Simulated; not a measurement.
The numbers below are computed, except where a source is named.
Task: Ac I, configuration [Rn] 6d1 7s2. Code: a radial shooting solver on a logarithmic mesh with Libxc functionals. Model: scalar-relativistic Kohn-Sham, PBE, spin-polarised, spherical densities, point nucleus; open shells are filled with parallel spins first (spin-orbit coupling, left out, can overturn this in heavy ions). Some entries of the table are withheld. Estimate them.

orbital,occ.,eigenvalue (eV),<1/r> (bohr^-1),<r> (bohr)
1s down,1,-107124.7,116.0,0.01431
1s up,1,-107124.7,116.0,0.01431
2s up,1,-19775.75,27.31,0.06016
2s down,1,-19775.74,27.31,0.06016
2p up,3,-16597.90,23.16,0.05562
2p down,3,-16597.90,23.16,0.05562
3s up,1,-4931.403,10.09,0.1552
3s down,1,-4931.399,10.09,0.1552
3p up,3,-4041.901,8.908,0.1588
3p down,3,-4041.897,8.908,0.1588
3d up,5,-3232.978,8.296,0.1442
3d down,5,-3232.971,8.296,0.1442
4s up,1,-1225.331,4.385,0.3376
4s down,1,-1225.323,4.385,0.3376
4p up,3,-934.5466,3.884,0.3625
4p down,3,-934.5391,3.884,0.3625
4d up,5,-629.2128,3.506,0.3773
4d down,5,-629.2037,3.506,0.3773
4f up,7,-300.7284,3.154,0.3787
4f down,7,-300.7184,3.154,0.3787
5s up,1,-262.7636,1.944,0.7139
5s down,1,-262.7322,1.944,0.7140
5p up,3,-175.1112,1.679,0.8047
5p down,3,-175.0824,1.679,0.8047
5d up,5,-80.1049,1.371,0.9607
5d down,5,-80.0800,1.372,0.9606
6s up,1,-40.6246,0.8175,1.602
6s down,1,-40.4772,0.8199,1.597
6p up,3,(1),0.6496,1.980
6p down,3,(2),0.6530,1.971
7s up,1,-4.1121,(3),4.305
7s down,1,-3.7233,(4),4.378
6d up,1,(5),0.3668,3.524
6d down,0,(6),0.3621,3.600

Result: 
(1) 6p up eigenvalue (eV): -20.2334
(2) 6p down eigenvalue (eV): -19.9368
(3) 7s up <1/r> (bohr^-1): 0.2907
(4) 7s down <1/r> (bohr^-1): 0.2856
(5) 6d up eigenvalue (eV): -2.4407
(6) 6d down eigenvalue (eV): -2.0052

Time and hardware: the calculation behind this took 0.35 s of wall time on one thread (processor not recorded).
